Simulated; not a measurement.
Start from `CS[SiH](O)S` and change one atom or group to get `O[SiH](S)S`.

PBE0-D4/def2-TZVP geometries, multiplicity 1. Each molecule was computed in one conformer, which needn't be the lowest.

```csv
property,`CS[SiH](O)S`
HOMO–LUMO gap (PBE/def2-TZVPP) / eV,5.18
size of the dipole moment (PBE/def2-TZVPP) / D,1.60
HOMO energy (PBE0/def2-TZVPP) / eV,-7.21
HOMO–LUMO gap (PBE0/def2-TZVPP) / eV,7.32
HOMO energy (B3LYP/def2-TZVPP) / eV,-6.96
LUMO energy (PBE0/def2-TZVPP) / eV,0.11
```

Task: What does the change do to each property? (An estimate is asked.)

Result: The calculation gave: 
```json
{"property": "HOMO–LUMO gap (PBE/def2-TZVPP) / eV", "`O[SiH](S)S`": "5.32", "shift": "0.14"}
{"property": "size of the dipole moment (PBE/def2-TZVPP) / D", "`O[SiH](S)S`": "1.52", "shift": "-0.08"}
{"property": "HOMO energy (PBE0/def2-TZVPP) / eV", "`O[SiH](S)S`": "-7.66", "shift": "-0.45"}
{"property": "HOMO–LUMO gap (PBE0/def2-TZVPP) / eV", "`O[SiH](S)S`": "7.47", "shift": "0.15"}
{"property": "HOMO energy (B3LYP/def2-TZVPP) / eV", "`O[SiH](S)S`": "-7.40", "shift": "-0.44"}
{"property": "LUMO energy (PBE0/def2-TZVPP) / eV", "`O[SiH](S)S`": "-0.19", "shift": "-0.30"}
```

With PBE0 the HOMO falls by 0.45 eV and the LUMO falls by 0.30 eV, so the gap widens by about 0.15 eV. PBE moves the HOMO by -0.45 eV and ωB97M-V by -0.42 eV. Dipoles are sizes alone; their direction can turn.

B3LYP here is the variant with VWN-RPA as its local correlation; programs differ in this.

Positive LUMOs are unbound, so they and the gaps depend on the basis.

Wall times of runs on species here (8 to 11 atoms): PBE0-D4/def2-TZVPP single point (2 runs), 3.6 to 4.1 s each on 2 to 4 threads; B97M-V/def2-TZVPP single point, 9.5 s on 2 threads; wB97M-V/def2-TZVPP single point (2 runs), 13 to 14 s each on 2 to 4 threads; PBE0-D4/def2-TZVP relaxation (2 runs), 29 to 51 s each on 2 to 4 threads; PBE0-D4/def2-TZVP vibrational analysis, 1.8 min on 2 threads. They ran on Arm Neoverse V1 or Arm Neoverse V2. The hosts were shared with other jobs. The program was a development build.
